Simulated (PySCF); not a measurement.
Bonds: Cu1-C2 1.920 Å, Cu1-C11 1.926 Å, C2-N3 1.353 Å, C2-N6 1.353 Å, N3-C4 1.378 Å, C4-C5 1.359 Å, C5-N6 1.378 Å. N3 carries H7; C4 carries H8; C5 carries H9; N6 carries H10; C11 carries H12, H13, H14.

Geometry: PBE0-D3(BJ)/def2-SVP; GIAO absolute shieldings from PySCF 2.14, gas phase, non-relativistic, averaged over equivalent atoms.

At B3LYP/pcSseg-1 (pcSseg-2 on Cu) (210 basis functions, 36 s wall time on 1 thread of an Arm Neoverse V1, shared host):
```json
{"atoms": "Cu1", "σ (ppm)": "763.1"}
{"atoms": "C2", "σ (ppm)": "-6.7"}
{"atoms": "C4/C5", "σ (ppm)": "59.5"}
{"atoms": "C11", "σ (ppm)": "199.6"}
{"atoms": "N3/N6", "σ (ppm)": "60.6"}
{"atoms": "H7/H10", "σ (ppm)": "23.08"}
{"atoms": "H8/H9", "σ (ppm)": "24.64"}
{"atoms": "H12/H13/H14", "σ (ppm)": "32.42"}
```

**Question.** Predict the values at PBE/pcSseg-1 (pcSseg-2 on Cu) on the same geometry.

**Answer.** 
```tsv
atoms	σ at PBE/pcSseg-1 (pcSseg-2 on Cu)	change
Cu1	522.7	-240.4
C2	8.1	+14.8
C4/C5	64.1	+4.6
C11	197.7	-1.9
N3/N6	65.1	+4.5
H7/H10	23.08	+0.00
H8/H9	24.57	-0.07
H12/H13/H14	32.11	-0.31
```

The largest change is at Cu1 (Cu bonded to 2 C). Cost: 210 basis functions, 54 s wall time on 1 thread of an Arm Neoverse V1, shared host. The order of the carbon signals is the same at both levels.
